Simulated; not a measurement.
Start from `O[SiH2]C[SiH2]Cl` and change one element to get `O[SiH2]C[SiH2]F`.

PBE0-D4/def2-TZVP geometries, multiplicity 1. Each molecule was computed in one conformer, which needn't be the lowest.

```tsv
property	`O[SiH2]C[SiH2]Cl`
LUMO energy (PBE/def2-TZVPP) / eV	-1.00
HOMO energy (PBE0/def2-TZVPP) / eV	-8.41
LUMO energy (PBE0/def2-TZVPP) / eV	-0.13
HOMO–LUMO gap (B3LYP/def2-TZVPP) / eV	7.80
HOMO–LUMO gap (PBE0/def2-TZVPP) / eV	8.29
HOMO energy (B3LYP/def2-TZVPP) / eV	-8.18
```

Q: Give the same properties after the change, and the shifts. (Best estimate.)

A: the program gave:
```csv
property,`O[SiH2]C[SiH2]F`,shift
LUMO energy (PBE/def2-TZVPP) / eV,-0.89,0.11
HOMO energy (PBE0/def2-TZVPP) / eV,-8.49,-0.08
LUMO energy (PBE0/def2-TZVPP) / eV,-0.02,0.11
HOMO–LUMO gap (B3LYP/def2-TZVPP) / eV,8.00,0.20
HOMO–LUMO gap (PBE0/def2-TZVPP) / eV,8.47,0.18
HOMO energy (B3LYP/def2-TZVPP) / eV,-8.27,-0.09
```

With PBE0 the HOMO falls by 0.08 eV and the LUMO rises by 0.11 eV, so the gap widens by about 0.19 eV. PBE moves the HOMO by 0.00 eV and ωB97M-V by -0.12 eV.

Positive LUMOs are unbound, so they and the gaps depend on the basis.

B3LYP here is the variant with VWN-RPA as its local correlation; programs differ in this.

Wall-clock times of runs on species here (12 atoms): PBE0-D4/def2-TZVPP single point (2 runs), 3.5 to 5.5 s each; wB97M-V/def2-TZVPP single point (2 runs), 13 to 17 s each; PBE0-D4/def2-TZVP relaxation (2 runs), 56 to 67 s each. They ran on 4 threads of Arm Neoverse V1 or Arm Neoverse V2. The hosts were shared, and the program was a development build.
